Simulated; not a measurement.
Molecular dynamics of H3O4Si, charge -1

The input (input.yaml):

```yaml
crystal:
  periodic: [false, false, false]
  atoms:
    - { symbol: O, position_ang: [-1.468392, 0.278574, 1.100624] }
    - { symbol: Si, position_ang: [-0.201609, 0.000752, 0.161945] }
    - { symbol: O, position_ang: [1.399703, 0.0065, 0.995163] }
    - { symbol: O, position_ang: [-0.015297, 1.179546, -1.206405] }
    - { symbol: O, position_ang: [0.20787, -1.421795, -0.850524] }
    - { symbol: H, position_ang: [1.143851, 0.556444, 1.842295] }
    - { symbol: H, position_ang: [0.696328, 0.637378, -1.738006] }
    - { symbol: H, position_ang: [-0.734655, -1.610815, -1.255977] }
total_charge: -1
basis:
  gaussian: { orbitals: STO-3G }
hamiltonian:
  xc: pbe
md:
  timestep: 0.5
  n_steps: 400
  ensemble: nvt_langevin
  temperature: 400.0
  initial_velocities: maxwell_boltzmann
  seed: 803885
  friction: 0.01
scf:
  lower_state_search: "off"
```

Run as:

```bash
$ dft run input.yaml --threads 1 --pin off --max-ram 2048MiB --backend cpu --events-out ev --progress --plain --runs-dir out
```

It goes on from the last frame of an earlier run, with new velocities.

Output, in part (step lines, the closing report, with atoms numbered from 0):

```
md step     0: t =     0.00 fs  T =   350.0 K  F+E_penalty+E_count = -15892.56156804 eV  E_kin = 0.361928 eV  (16 SCF iters)
md step     1: t =     0.50 fs  T =   327.1 K  F+E_penalty+E_count = -15892.55691042 eV  E_kin = 0.338247 eV  (20 SCF iters)
md step     2: t =     1.00 fs  T =   297.1 K  F+E_penalty+E_count = -15892.55035746 eV  E_kin = 0.307219 eV  (20 SCF iters)
md step     3: t =     1.50 fs  T =   290.5 K  F+E_penalty+E_count = -15892.54234598 eV  E_kin = 0.300392 eV  (20 SCF iters)
md step     4: t =     2.00 fs  T =   285.5 K  F+E_penalty+E_count = -15892.53288257 eV  E_kin = 0.295236 eV  (20 SCF iters)
md step     5: t =     2.50 fs  T =   273.2 K  F+E_penalty+E_count = -15892.52418503 eV  E_kin = 0.282479 eV  (19 SCF iters)
md step     6: t =     3.00 fs  T =   261.0 K  F+E_penalty+E_count = -15892.51742190 eV  E_kin = 0.269904 eV  (21 SCF iters)
md step     7: t =     3.50 fs  T =   260.7 K  F+E_penalty+E_count = -15892.51188698 eV  E_kin = 0.269544 eV  (21 SCF iters)
[... lines left out ...]
md step   397: t =   198.50 fs  T =   303.4 K  F+E_penalty+E_count = -15892.28799297 eV  E_kin = 0.313781 eV  (22 SCF iters)
md step   398: t =   199.00 fs  T =   327.5 K  F+E_penalty+E_count = -15892.30810319 eV  E_kin = 0.338620 eV  (22 SCF iters)
md step   399: t =   199.50 fs  T =   329.2 K  F+E_penalty+E_count = -15892.32322763 eV  E_kin = 0.340377 eV  (22 SCF iters)
md step   400: t =   200.00 fs  T =   337.0 K  F+E_penalty+E_count = -15892.33078246 eV  E_kin = 0.348483 eV  (21 SCF iters)
Total energy: -15892.33080015 eV, -584.0323846968 hartree
Atom 0 at    -1.660924    -0.238618     0.788299 Å, force     1.889181     0.488901    -1.554187 eV/Å
Atom 1 at    -0.233372    -0.008328    -0.036408 Å, force    -2.114631    -0.965322     1.936792 eV/Å
Atom 2 at     1.133455    -0.026189     1.118262 Å, force     0.625009     0.141640     0.283257 eV/Å
Atom 3 at     0.151771     1.349045    -1.132513 Å, force     0.634517     0.045610    -0.144059 eV/Å
Atom 4 at     0.284459    -1.379651    -1.110383 Å, force    -0.168185     0.438433     0.178160 eV/Å
Atom 5 at     0.729754    -0.588970     1.909326 Å, force    -0.124342     0.317604    -0.520544 eV/Å
Atom 6 at     1.030842     0.961291    -1.574491 Å, force    -0.530846     0.187010     0.202368 eV/Å
Atom 7 at    -0.677234    -1.762667    -1.114639 Å, force    -0.210703    -0.653876    -0.381787 eV/Å
Dipole moment:     0.198741    -0.096186    -0.159903 e Å
```

The steps, from the saved trajectory:

| time (fs) | T (K) | potential energy less start (eV) |
| --- | --- | --- |
| 0.0 | 350 | 0.000 |
| 6.5 | 207 | 0.082 |
| 13.0 | 214 | 0.103 |
| 19.5 | 205 | 0.101 |
| 26.0 | 200 | 0.121 |
| 32.5 | 120 | 0.194 |
| 39.0 | 126 | 0.192 |
| 45.5 | 209 | 0.130 |
| 52.0 | 182 | 0.082 |
| 58.5 | 158 | 0.080 |
| 65.0 | 150 | 0.091 |
| 71.5 | 143 | 0.099 |
| 78.0 | 214 | 0.076 |
| 84.5 | 200 | 0.124 |
| 91.0 | 232 | 0.078 |
| 97.5 | 175 | 0.089 |
| 104.0 | 148 | 0.124 |
| 110.5 | 195 | 0.137 |
| 117.0 | 182 | 0.139 |
| 123.5 | 261 | 0.100 |
| 130.0 | 203 | 0.131 |
| 136.5 | 177 | 0.112 |
| 143.0 | 225 | 0.107 |
| 149.5 | 240 | 0.126 |
| 156.0 | 355 | 0.048 |
| 162.5 | 255 | 0.168 |
| 169.0 | 351 | 0.117 |
| 175.5 | 367 | 0.175 |
| 182.0 | 258 | 0.279 |
| 188.5 | 252 | 0.224 |
| 195.0 | 307 | 0.282 |

The run went to its last step. The mean temperature of the second half is 37 % below the set value. A run of 0.2 ps of so small a system gives no equilibrium averages. Limits of this set-up: minimal basis, an anion without diffuse functions, the dipole of an ion depends on the origin.

The same pairs are bonded in the first frame and the last. Pairs count as bonded within 1.25 times the sum of covalent radii (0.12 Å more for H–H).

Last frame:

```xyz
8
Properties=species:S:1:pos:R:3
O -1.661 -0.239 0.788
Si -0.233 -0.008 -0.036
O 1.133 -0.026 1.118
O 0.152 1.349 -1.133
O 0.284 -1.380 -1.110
H 0.730 -0.589 1.909
H 1.031 0.961 -1.575
H -0.677 -1.763 -1.115
```

The run took 7.5 min on 1 thread of Arm Neoverse V1, on a shared host, peak memory 0.077 GiB.
